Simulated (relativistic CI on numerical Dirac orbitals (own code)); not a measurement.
Energy levels of Mt14+

Method of calculation: Dirac-Coulomb-Breit CI, KLI orbitals optimised for each configuration, QED by a radiative potential, unscaled Slater integrals (own radial code, finite nucleus).

CI space (outside the closed core [Xe] 4f14 5d10): 5f9 6s2 6p6, 5f11 6s2 6p4, 5f10 6s2 6p5, 5f11 6p6, 5f10 6s 6p6, 5f11 6s 6p5, 5f8 6s2 6p6 7s, 5f10 6p6 7s. Levels of other configurations are missing.

| No. | Configuration | Term | J | E (eV) | % | Landé g | Lifetime (s) |
| --- | --- | --- | --- | --- | --- | --- | --- |
| 41 | 5f11 6s2 6p4 | 4I° | 15/2 | 8.2171 | 31 | 1.177 | 9.23e-04 |
| 42 | 5f11 6s2 6p4 | 4G° | 5/2 | 8.2478 | 24 | 0.909 | 1.11e-03 |
| 43 | 5f11 6s2 6p4 | 6G° | 11/2 | 8.3200 | 27 | 1.191 | 6.11e-04 |
| 44 | 5f11 6s2 6p4 | 6P° | 7/2 | 8.3867 | 28 | 1.340 | 1.20e-03 |
| 45 | 5f11 6s2 6p4 | 2F° | 7/2 | 8.3951 | 21 | 1.196 | 2.43e-03 |
| 46 | 5f11 6s2 6p4 | 4G° | 9/2 | 8.4442 | 24 | 1.122 | 6.15e-04 |
| 47 | 5f11 6s2 6p4 | 2H° | 11/2 | 8.6984 | 25 | 1.147 | 1.41e-03 |
| 48 | 5f11 6s2 6p4 | 4L° | 19/2 | 8.7097 | 52 | 1.123 | 6.38e-04 |
| 49 | 5f11 6s2 6p4 | 4H° | 13/2 | 8.7710 | 28 | 1.135 | 6.35e-04 |
| 50 | 5f11 6s2 6p4 | 4G° | 7/2 | 8.7977 | 18 | 1.056 | 7.13e-04 |
| 51 | 5f11 6s2 6p4 | 4K° | 17/2 | 8.8116 | 34 | 1.100 | 9.86e-04 |
| 52 | 5f11 6s2 6p4 | 4F° | 3/2 | 8.8446 | 26 | 1.073 | 2.80e-03 |
| 53 | 5f11 6s2 6p4 | 4D° | 5/2 | 8.8523 | 23 | 1.233 | 1.05e-03 |
| 54 | 5f11 6s2 6p4 | 4D° | 7/2 | 8.9883 | 22 | 1.199 | 1.39e-03 |
| 55 | 5f11 6s2 6p4 | 4D° | 3/2 | 9.2222 | 36 | 1.276 | 8.28e-04 |
| 56 | 5f11 6s2 6p4 | 4F° | 5/2 | 9.2530 | 24 | 1.093 | 7.02e-04 |
| 57 | 5f11 6s2 6p4 | 2D° | 3/2 | 9.3438 | 24 | 1.163 | 1.43e-03 |
| 58 | 5f11 6s2 6p4 | 2K° | 15/2 | 9.4096 | 23 | 1.085 | 5.56e-04 |
| 59 | 5f11 6s2 6p4 | 4G° | 11/2 | 9.5374 | 25 | 1.106 | 8.98e-04 |
| 60 | 5f11 6s2 6p4 | 4F° | 9/2 | 9.5481 | 21 | 1.106 | 1.13e-03 |
| 61 | 5f11 6s2 6p4 | 2H° | 11/2 | 9.5832 | 28 | 1.126 | 8.30e-04 |
| 62 | 5f11 6s2 6p4 | 6F° | 11/2 | 9.8334 | 20 | 1.168 | 9.15e-04 |
| 63 | 5f11 6s2 6p4 | 4F° | 9/2 | 9.9358 | 24 | 1.204 | 9.11e-04 |
| 64 | 5f11 6s2 6p4 | 4F° | 7/2 | 9.9635 | 21 | 1.098 | 7.25e-04 |
| 65 | 5f11 6s2 6p4 | 4P° | 3/2 | 10.1071 | 20 | 1.344 | 1.01e-03 |
| 66 | 5f11 6s2 6p4 | 4D° | 1/2 | 10.1314 | 31 | 1.115 | 7.18e-04 |
| 67 | 5f11 6s2 6p4 | 2I° | 13/2 | 10.2501 | 32 | 1.047 | 5.43e-04 |
| 68 | 5f11 6s2 6p4 | 2H° | 9/2 | 10.2818 | 18 | 1.106 | 7.76e-04 |
| 69 | 5f11 6s2 6p4 | 2D° | 5/2 | 10.3257 | 21 | 1.088 | 9.93e-04 |
| 70 | 5f11 6s2 6p4 | 2I° | 13/2 | 10.4421 | 24 | 1.080 | 1.32e-03 |

Energies count from the lowest computed level; ° marks odd parity; lifetimes are radiative, by E1, M1, E2, M2 decay to levels of this space only.

The mean weight of the leading LS term, summed over parents, in these 30 levels is 26 %, and that of the leading jj configuration (from the same eigenvectors) 82 %, so jj coupling describes them better and the LS labels are nominal.

At this charge energies of transitions that change n are usually good to better than 1 %, and those within a shell (Δn = 0) to a few per cent. Terms inside the open d or f shell come out 10 to 20 % too wide with unscaled integrals. Levels and lines within the n = 5 or 6 shells can be off by up to 10 % or somewhat more, and those that change n by about 2 %, since core polarisation is missing. The computed lowest level isn't the tabulated ground level, which NIST ASD gives as 5f9 6H°15/2.

LS names give the leading component of a level, which can be under half, so a name can repeat, a term be missing and a line seem to break the LS rules.

Cost: the calculation behind this took 2.4 s on one thread (processor not recorded).
